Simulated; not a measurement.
Reactions of `C[SiH2][CH2][AlH][SH]`.

Isolated molecules relaxed with PBE0-D4/def2-TZVP; ΔE leaves out vibrations. CBS: MP2 limit from def2 TZ/QZ plus the TZ coupled-cluster correction, frozen cores. This one scheme is used for every species. For Se outer-core shells are correlated without core-valence functions, which leaves a few kJ/mol of doubt a bond. Scalar relativity is left out up to krypton. Each species was taken in one conformer, which may not be the lowest.

Question: Order these by ΔE at CCSD(T)/CBS, lowest first. (An estimate is asked.)
A. `C[SiH2][CH2][AlH][SH]` + CH₃NH₂ → `C[NH][AlH][SH]` + `C[SiH2]C`
B. `C[SiH2][CH2][AlH][SH]` + `BN` → `BN[SiH2]C` + `[CH3][AlH][SH]`
C. `C[SiH2][CH2][AlH][SH]` + `CBO` → `[OH][AlH][SH]` + `CBC[SiH2]C`
D. `C[SiH2][CH2][AlH][SH]` + `CC[SeH]` → `CC[Se][SiH2]C` + `[CH3][AlH][SH]`
E. `C[SiH2][CH2][AlH][SH]` + CH₄ → `[CH3][AlH][SH]` + `C[SiH2]C`
F. `C[SiH2][CH2][AlH][SH]` + `CBNC[SiH3]` → `[SiH3]C[NH][AlH][SH]` + `CBC[SiH2]C`
G. `C[SiH2][CH2][AlH][SH]` + H₂S → `[SH][AlH][SH]` + `C[SiH2]C`

Answer: G (-1.03 eV), A (-0.78 eV), D (-0.55 eV), B (-0.33 eV), C (+0.02 eV), E (+0.20 eV), F (+0.53 eV).

Largest T1 diagnostic: 0.012, for `BN`.

Wall times of runs on species here: PBE0-D4/def2-TZVP vibrational analysis (12 runs), 1.7 s to 5.3 min each. They ran on 2 threads of Arm Neoverse N1 (where recorded). Some shared hosts; development build.
